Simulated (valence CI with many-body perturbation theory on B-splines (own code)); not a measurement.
The numbers below are computed, except where a source is named.
**Cn C in three bases**

Method: valence CI with perturbative core correlation (CI+MBPT): three valence electrons over a frozen Dirac-Fock core [Ne], a basis of 9 s, 9 p, 8 d, 6 f, 3 g, 1 h functions for each j, with the one-electron correlation potential Σ1, the two-electron term Σ2, the three-electron term Σ3, Breit, model QED; selected CI, second order for the rest, scaled by the run's own slope (own B-spline code, finite nucleus).

The last digits are not significant, and no measured levels were compared; by estimate large intervals hold to a few tenths of a per cent, small ones and those within an open d or f shell to about a per cent. The start configuration was taken from a lighter ion of the sequence.

The reference run has the lowest level (3s^2 3p1/2) J=1/2 and an ionisation energy of 19601.1 eV. Its largest variational space holds 8391 state functions.

Levels are named by their leading jj configuration (3d3/2^4 stands for four electrons in 3d with j = 3/2), which in mixed levels can hold well under half, so a name can repeat and another be missing. Letters in brackets count levels of one name in rising energy.

Changed runs:
A. basis 6 s, 6 p, 5 d, 3 f, 1 g
B. basis 5 s, 5 p, 4 d, 2 f

Excitation energies of the reference run in Ry, and shifts in cm⁻¹:

| Level | Reference | A | B |
| --- | --- | --- | --- |
| (3s 3p1/2^2) J=1/2 | 24.08 | -94 | -218 |
| (3s^2 3p3/2) J=3/2 | 222.55 | +31 | -101 |
| (3s 3p1/2 3p3/2) J=3/2 [a] | 242.31 | -172 | -786 |
| (3s 3p1/2 3p3/2) J=5/2 | 244.67 | +154 | -62 |
| (3s 3p1/2 3p3/2) J=3/2 [b] | 246.46 | +73 | -152 |
| (3s 3p1/2 3p3/2) J=1/2 | 248.48 | +99 | +10 |
| (3s^2 3d3/2) J=3/2 | 252.74 | +358 | +925 |
| (3s 3p1/2 3d3/2) J=3/2 [a] | 268.21 | -94 | -624 |
| (3s 3p1/2 3d3/2) J=5/2 | 270.83 | +268 | +200 |
| (3p1/2^2 3p3/2) J=3/2 | 271.06 | -32 | -299 |
| (3s 3p1/2 3d3/2) J=1/2 | 274.75 | +346 | +520 |
| (3s 3p1/2 3d3/2) J=3/2 [b] | 276.65 | +315 | +823 |
| Ionisation energy (eV) | 19601.1 | -0.016 | -0.09 |

Time and hardware: 3 timed runs behind this took 7.7 to 14 s of wall time each, on one thread of Arm Neoverse V2. The hosts were shared with other jobs.
